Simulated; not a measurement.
`[F][Zn][GaH2]` + CH₃SH → `C[S][Zn][F]` + `[GaH3]`  (cleavage of the Zn–Ga bond)

Computed with an electronic-structure code on PBE0-D4/def2-TZVP structures; ΔE is electronic, products minus reactants. CCSD(T)/CBS adds triple-zeta CCSD(T) − MP2 to the extrapolated MP2 energy (def2 sets, frozen cores). This one scheme is used for every species. Functionals use def2-TZVPP. HSE06 is defined as in plane-wave codes. For Ga outer-core shells are correlated without core-valence functions, which leaves a few kJ/mol of doubt a bond. Scalar relativity is left out up to krypton. Each species was taken in one conformer, which may not be the lowest.

`[F][Zn][GaH2]`:

```xyz
5

F    -1.034    1.886    2.348
Zn   -0.459    0.839    1.043
Ga    0.322   -0.589   -0.732
H     0.388   -2.149   -0.548
H     0.783    0.012   -2.111
```

CH₃SH:

Cartesian coordinates in Å:
```
C 0.292 0.298 0.259
S -0.071 -1.020 -0.921
H -0.119 1.252 -0.068
H 1.378 0.383 0.296
H -0.071 0.053 1.257
H -1.408 -0.966 -0.823
```

`C[S][Zn][F]`:

Cartesian coordinates in Å:
```
C -0.973 -0.547 0.304
S 0.804 -0.869 0.557
Zn 1.714 0.797 -0.433
F 2.477 2.151 -1.237
H -1.239 -0.546 -0.752
H -1.496 -1.371 0.790
H -1.287 0.385 0.770
```

`[GaH3]`:

Z-matrix (Å, degrees):
```
Ga
H 1 1.568
H 1 1.568 2 120.0
H 1 1.568 2 120.0 3 -179.9
```

(1) Is it downhill or uphill in electronic energy at CCSD(T)/CBS, and by how much? (Estimate.)

(2) What do these levels give: PBE-D4, revPBE, HSE06, CAM-B3LYP, HF/def2-TZVPP, CCSD/def2-TZVPP? (An estimate is asked.)

Largest T1 diagnostic among the species: 0.016.

Results:

(1) The program gave: Downhill: ΔE = -14.3 kJ/mol.

(2) The calculation gave: PBE-D4 -5.9, revPBE -3.4, HSE06 -8.3, CAM-B3LYP -9.0, HF/def2-TZVPP -18.3, CCSD/def2-TZVPP -12.6 kJ/mol.

Leaving LDA and LC-ωPBE aside and taking each functional with its dispersion term where it has one, the values, not all of them listed here, spread over 14.9 kJ/mol, from B97M-V to BLYP-D4. LDA lies −4.0 kJ/mol from PBE without D4. At CCSD(T), def2-SVP lies +8.0 kJ/mol from the extrapolated value and def2-TZVPP +0.7 kJ/mol.

Wall-clock times of runs on species here (4 to 7 atoms): CCSD(T)/def2-SVP single point (2 runs), 0.2 to 0.65 s each; PBE-D4/def2-TZVPP single point (4 runs), 0.4 to 1.9 s each; PBE0-D4/def2-TZVPP single point (4 runs), 0.35 to 2.7 s each; CCSD(T)/def2-TZVPP single point (2 runs), 1.4 to 2.8 s each; B97M-V/def2-TZVPP single point (4 runs), 0.9 to 8 s each; PBE0-D4/def2-TZVP vibrational analysis (4 runs), 7.5 to 71 s each. They ran on 2 to 4 threads of Arm Neoverse V2 or Intel Xeon 6975P-C (where recorded). Some hosts were shared, so the times are rough. The program was a development build.
